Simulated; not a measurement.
Species: Lr2+. Configuration: [Rn] 5f14 7s(up 0.5, down 0.5) (fractional occupations, a model configuration).

Method: scalar-relativistic Kohn-Sham, r2SCAN, spin-polarised, spherical densities, finite nucleus; meta-GGA in the generalised Kohn-Sham scheme; Fermi nuclear charge, rms radius 5.95 fm (estimated from 0.836 A^(1/3) + 0.57 fm); computed with a radial shooting solver on a logarithmic mesh with Libxc functionals.

Energy parts (eV):
| part | energy |
|---|---|
| total | -1020315.02 |
| kinetic | 1268442.13 |
| electron-nucleus | -2644591.07 |
| Hartree | 371660.27 |
| exchange-correlation | -15826.35 |

Orbitals (lengths in bohr, moments of r in powers of bohr; r(max) is where P^2 peaks; r(90%) holds 90 % of the orbital's charge):
\begin{tabular}{lrrrrrr}
orbital & occ. & eigenvalue (eV) & <r^4> & <r^2> & r(max) & r(90%) \\ \hline
1s & 2 & -153924.7 & 1.045e-07 & 0.0001869 & 0.006490 & 0.0215 \\
2s & 2 & -30171.97 & 0.00001344 & 0.002747 & 0.04014 & 0.0753 \\
2p & 6 & -23897.95 & 0.00001405 & 0.002641 & 0.03566 & 0.0761 \\
3s & 2 & -7911.869 & 0.0004727 & 0.01766 & 0.1147 & 0.183 \\
3p & 6 & -6208.838 & 0.0006260 & 0.01999 & 0.1205 & 0.196 \\
3d & 10 & -4981.220 & 0.0004942 & 0.01687 & 0.09926 & 0.186 \\
4s & 2 & -2163.726 & 0.009037 & 0.07966 & 0.2543 & 0.379 \\
4p & 6 & -1608.977 & 0.01344 & 0.09633 & 0.2774 & 0.420 \\
4d & 10 & -1138.723 & 0.01648 & 0.1041 & 0.2799 & 0.443 \\
4f & 14 & -673.1987 & 0.01624 & 0.09727 & 0.2389 & 0.443 \\
5s & 2 & -519.6711 & 0.1449 & 0.3225 & 0.5156 & 0.756 \\
5p & 6 & -341.4427 & 0.2497 & 0.4195 & 0.5795 & 0.867 \\
5d & 10 & -177.7932 & 0.4713 & 0.5605 & 0.6429 & 1.02 \\
5f & 14 & -28.5953 & 2.855 & 1.173 & 0.7609 & 1.56 \\
6s & 2 & -88.7457 & 3.442 & 1.546 & 1.075 & 1.67 \\
6p & 6 & -47.1531 & 9.433 & 2.502 & 1.314 & 2.16 \\
7s & 1 & -17.9369 & 150.4 & 10.20 & 2.708 & 4.33 \\
\end{tabular}

The highest occupied level is 7s at -17.937 eV. The electron density at the nucleus is 1.781e+07 e/bohr^3 (large components only). The density falls to 0.001 e/bohr^3 at r = 4.05 bohr.

Run time: the run behind this took 0.44 s on one thread (processor not recorded).
